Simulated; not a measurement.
Values are calculated unless marked as measured or tabulated.
Task: Species: Mc I. Configuration: [Rn] 5f14 6d10 7s2 7p3 (a chosen configuration; the ground configuration is not known). Level of theory: scalar-relativistic Kohn-Sham, PBE, spin-polarised, spherical densities, finite nucleus; open shells are filled with parallel spins first (spin-orbit coupling, left out, can overturn this in heavy ions); Fermi nuclear charge, rms radius 6.1 fm (estimated from 0.836 A^(1/3) + 0.57 fm) (a radial shooting solver on a logarithmic mesh with Libxc functionals). Some entries of the table are withheld. Estimate them.

| orbital | occ. | eigenvalue (eV) | <1/r> (bohr^-1) |
|---|---|---|---|
| 1s up | 1 | -206853.2 | 201.2 |
| 1s down | 1 | -206853.2 | 201.2 |
| 2s up | 1 | -42694.21 | 47.48 |
| 2s down | 1 | -42694.20 | 47.48 |
| 2p up | 3 | -31418.98 | 32.56 |
| 2p down | 3 | -31418.96 | 32.56 |
| 3s up | 1 | -11523.51 | 16.76 |
| 3s down | 1 | -11523.50 | 16.76 |
| 3p up | 3 | -8527.685 | 12.76 |
| 3p down | 3 | -8527.673 | 12.76 |
| 3d up | 5 | -6811.525 | 11.41 |
| 3d down | 5 | -6811.515 | 11.41 |
| 4s up | 1 | -3341.239 | 7.304 |
| 4s down | 1 | -3341.223 | 7.304 |
| 4p up | 3 | -2373.282 | 5.822 |
| 4p down | 3 | -2373.266 | 5.822 |
| 4d up | 5 | -1721.240 | 5.189 |
| 4d down | 5 | -1721.223 | 5.189 |
| 4f up | 7 | -1129.885 | 4.818 |
| 4f down | 7 | -1129.869 | 4.818 |
| 5s up | 1 | -893.9177 | 3.470 |
| 5s down | 1 | -893.8876 | 3.470 |
| 5p up | 3 | -569.6080 | 2.796 |
| 5p down | 3 | -569.5809 | 2.796 |
| 5d up | 5 | -329.5875 | 2.393 |
| 5d down | 5 | -329.5525 | 2.393 |
| 6s up | 1 | -176.2358 | 1.605 |
| 6s down | 1 | -176.1550 | 1.605 |
| 5f up | 7 | -111.7421 | 1.973 |
| 5f down | 7 | -111.6931 | 1.973 |
| 6p up | 3 | -85.6751 | (1) |
| 6p down | 3 | -85.6076 | (2) |
| 6d up | 5 | -21.6677 | 0.8771 |
| 6d down | 5 | -21.3212 | 0.8859 |
| 7s up | 1 | -18.7578 | (3) |
| 7s down | 1 | -17.6558 | (4) |
| 7p up | 3 | -4.7905 | (5) |
| 7p down | 0 | -3.0785 | (6) |

Result: 
(1) 6p up <1/r> (bohr^-1): 1.229
(2) 6p down <1/r> (bohr^-1): 1.229
(3) 7s up <1/r> (bohr^-1): 0.6202
(4) 7s down <1/r> (bohr^-1): 0.6325
(5) 7p up <1/r> (bohr^-1): 0.3865
(6) 7p down <1/r> (bohr^-1): 0.3879

Run time: the run behind this took 3.7 s of wall time on one thread (processor not recorded).
